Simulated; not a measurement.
One reagent, a row of partners

Four-centre ligand exchange: NH₃ meets different compounds of Si. Each row is one chosen step, not always the lowest open to these reactants.

Gas-phase electronic energies, without zero-point energy, by CCSD(T) at an estimated basis limit (MP2 extrapolated from triple and quadruple zeta, plus CCSD(T) − MP2 in triple zeta); the program, def2-TZVPP and QZVPP, frozen cores, on PBE0-D4/def2-TZVP structures. Extrapolation: Hartree–Fock as exp(−7.88 √X), correlation as X^−2.97. All energies, in kJ/mol, count from the separated reactants, without counterpoise correction; the start and end structures are the complexes reached by relaxing down from the saddle, and deeper ones may exist. Brackets give SMILES, or, where every atom is bracketed, only which atoms are joined. Steps whose reference was doubtful or whose search ended elsewhere are left out.

| reactants | products | broken | formed | start structure | saddle | end structure | saddle by PBE-D4/TZ |
| --- | --- | --- | --- | --- | --- | --- | --- |
| Si₂H₆ ([SiH3][SiH3]) + NH₃ | SiNH₅ ([NH2][SiH3]) + SiH₄ | H–N, Si–Si | H–Si, N–Si | -13.5 | ? | -44.3 | 135.3 |
| SiH₄O₂ ([OH][SiH2][OH]) + NH₃ | SiNH₅O ([NH2][SiH2][OH]) + H₂O | H–N, O–Si | H–O, N–Si | -19.7 | 119.1 | 6.2 | 84.0 |
| SiHCl₃ ([Cl][SiH]([Cl])[Cl]) + NH₃ | SiNH₃Cl₂ ([NH2][SiH]([Cl])[Cl]) + HCl | Cl–Si, H–N | Cl–H, N–Si | -16.9 | 58.9 | 11.2 | 39.9 |
| CH₆OSi ([CH3][O][SiH3]) + NH₃ | SiNH₅ ([NH2][SiH3]) + CH₄O ([CH3][OH]) | H–N, O–Si | H–O, N–Si | -11.0 | 127.9 | 23.6 | 90.6 |
| SiH₃OF ([OH][SiH2][F]) + NH₃ | SiNH₅O ([NH2][SiH2][OH]) + HF | F–Si, H–N | F–H, N–Si | -15.1 | 107.7 | 41.9 | 73.9 |
| SiF₄ ([F][Si]([F])([F])[F]) + NH₃ | SiNH₂F₃ ([NH2][Si]([F])([F])[F]) + HF | F–Si, H–N | F–H, N–Si | -39.1 | 121.2 | 46.1 | 84.1 |

Task: Fit a straight line of the saddle against the PBE-D4 saddle to the 5 complete rows, and use it to predict the missing value.

Result: Means: x̄ = 74.5, ȳ = 107.0. Σ(x − x̄)(y − ȳ) = 2252 and Σ(x − x̄)² = 1639, so the slope is 1.374 (correlation 1.00). For x = 135.3: y = 107.0 + 1.374 × (135.3 − (74.5)) = 190.5 kJ/mol. The calculation gives 170.4 kJ/mol, so the line misses by 20.1 kJ/mol (this x lies outside the fitted range).

Above its own start structure that saddle lies 183.9 kJ/mol.

Task: How do the PBE-D4 saddles lie against the coupled-cluster estimate?

Result: All lower, by 19.0 to 37.3 kJ/mol.

The T1 diagnostic stays at or below 0.013.

For scale, one of the runs: CCSD(T)/def2-TZVPP, 261 basis functions, launched by `dft run in.yaml --threads 4 --pin off --events-out ev --progress --plain --max-ram 9574MiB`. Time: 2.1 min of wall clock on 4 CPU threads of an Arm Neoverse V2; the host was shared. Peak host memory: 6.3 GiB.
